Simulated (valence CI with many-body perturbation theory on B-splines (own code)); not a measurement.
The numbers below are computed, except where a source is named.
Ac¹⁶⁺: what the settings do

Level of theory: valence CI with perturbative core correlation (CI+MBPT): five valence electrons over a frozen Dirac-Fock core [Xe] 4f14, radial functions for each j: 6 s, 6 p, 5 d, 5 f, 1 g, with the one-electron correlation potential Σ1 (screened to all orders), the two-electron term Σ2, the three-electron term Σ3, Breit, model QED; selected single and double excitations, second order for the rest, scaled by the run's own slope (own B-spline code, finite nucleus).

No measured spectrum was set against this ion. As an estimate, terms of the open shell hold to 2 to 4 % of their energy, and close levels can change places. Only levels of the ground parity were solved; by the run's estimate the other parity begins above the list, which can be wrong where configurations are misplaced.

The reference run has the lowest level (5d3/2^4 5d5/2) J=5/2 and an ionisation energy of 356.471 eV. Its largest variational space holds 9995 state functions.

Levels are named by their leading jj configuration (3d3/2^4 stands for four electrons in 3d with j = 3/2), which in mixed levels can hold well under half, so a name can repeat and another be missing. Letters in brackets count levels of one name in rising energy.

Changed runs:
A. natural orbitals for correlation on → off
B. hole-hole ladder in Σ2 on → off; highest l in the core sums 6 → 4
C. highest l with Σ1, explicit Σ2 and valence Breit (higher l get mean screening factors) 3 → 1
D. start configuration 5d5 → 6d5 (bad on purpose)

Excitation energies of the reference run in cm⁻¹, and shifts in cm⁻¹:

| Level | Reference | A | B | C |
| --- | --- | --- | --- | --- |
| (5d3/2^3 5d5/2^2) J=5/2 [a] | 40897 | -222 | -789 | -1033 |
| (5d3/2^3 5d5/2^2) J=7/2 [a] | 60342 | +227 | -574 | -1329 |
| (5d3/2^3 5d5/2^2) J=3/2 [a] | 62275 | +279 | +407 | -2160 |
| (5d3/2^3 5d5/2^2) J=11/2 | 64771 | +225 | -1420 | -352 |
| (5d3/2^3 5d5/2^2) J=9/2 | 70088 | +344 | -791 | -1362 |
| (5d3/2^3 5d5/2^2) J=5/2 [b] | 73254 | +393 | +5.7 | -2179 |
| (5d3/2^3 5d5/2^2) J=1/2 | 76568 | +472 | +800 | -2829 |
| (5d3/2^3 5d5/2^2) J=7/2 [b] | 82332 | +689 | +197 | -2340 |
| (5d3/2^2 5d5/2^3) J=5/2 [a] | 101759 | +73 | -261 | -2935 |
| (5d3/2^3 5d5/2^2) J=3/2 [b] | 102248 | +917 | +1961 | -4012 |
| (5d3/2^2 5d5/2^3) J=7/2 [a] | 112237 | +127 | -839 | -2958 |
| (5d3/2^2 5d5/2^3) J=11/2 | 115454 | +92 | -2070 | -1541 |
| Ionisation energy (eV) | 356.471 | -0.065 | +0.0013 | +0.778 |

Run D: It gave no result: the start configuration must fill the lowest shells above the core. The program said: "6d is not the lowest shell of its kind above the core".

Cost: 4 of the runs behind this took 78 to 98 s of wall time each, on one thread of Arm Neoverse V2. The hosts were shared with other jobs.
